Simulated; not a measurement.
Reaction (formal exchange of groups at a B–C bond): `BBCOC` + `C=CC(O)F` → `BBC(F)C=C` + `COCO`

Program: an electronic-structure code. Geometries: PBE0-D4/def2-TZVP. ΔE: electronic, gas phase. CCSD(T)/CBS is the MP2 limit (def2-TZVPP, def2-QZVPP) plus CCSD(T) − MP2 in def2-TZVPP, frozen cores. This one scheme is used for every species. DFT in def2-TZVPP. B3LYP here is the variant with VWN-RPA as its local correlation; programs differ in this. One conformer a species, not always the lowest.

(1) Is it downhill or uphill in electronic energy at CCSD(T)/CBS, and by how much? (Best estimate.)

(2) What do these levels give: PBE0-D4, B3LYP-D4, ωB97X-V, PBE, PBE0, B3LYP, MP2/def2-TZVPP, SCS-MP2/def2-TZVPP, CCSD/def2-TZVPP, CCSD(T)/def2-TZVPP, HF/CBS(def2), MP2/CBS(def2)? (Best estimate.)

Largest T1 diagnostic among the species: 0.012.

## Answers

(1) Computed: Uphill: ΔE = +1.5 kcal/mol.

(2) The program gave: PBE0-D4 1.6, B3LYP-D4 1.7, ωB97X-V 2.3, PBE 2.0, PBE0 2.2, B3LYP 2.8, MP2/def2-TZVPP 0.7, SCS-MP2/def2-TZVPP 1.2, CCSD/def2-TZVPP 2.1, CCSD(T)/def2-TZVPP 1.6, HF/CBS(def2) 4.0, MP2/CBS(def2) 0.6 kcal/mol.

The D4 term adds −1.1 kcal/mol with B3LYP and −0.6 kcal/mol with PBE0; it sums over pairs of atoms, weighted by their polarisabilities, and B3LYP, whose exchange is more repulsive, gets the larger term. In def2-TZVPP, CCSD(T) changes the Hartree–Fock value by −2.5 kcal/mol (the triples alone add −0.5 kcal/mol) and MP2 changes it by −3.3 kcal/mol.

Wall times of runs on species here (10 to 13 atoms): PBE0-D4/def2-TZVPP single point (4 runs), 1.4 to 2.7 s each on 2 to 4 threads; CCSD(T)/def2-TZVPP single point (4 runs), 6.5 s to 2.9 min each on 2 to 4 threads, plus one NVIDIA H100 GPU for one of the runs. They ran on various AMD EPYC and Arm Neoverse processors. The hosts and some GPUs were shared, so the times are rough. The program was a development build.
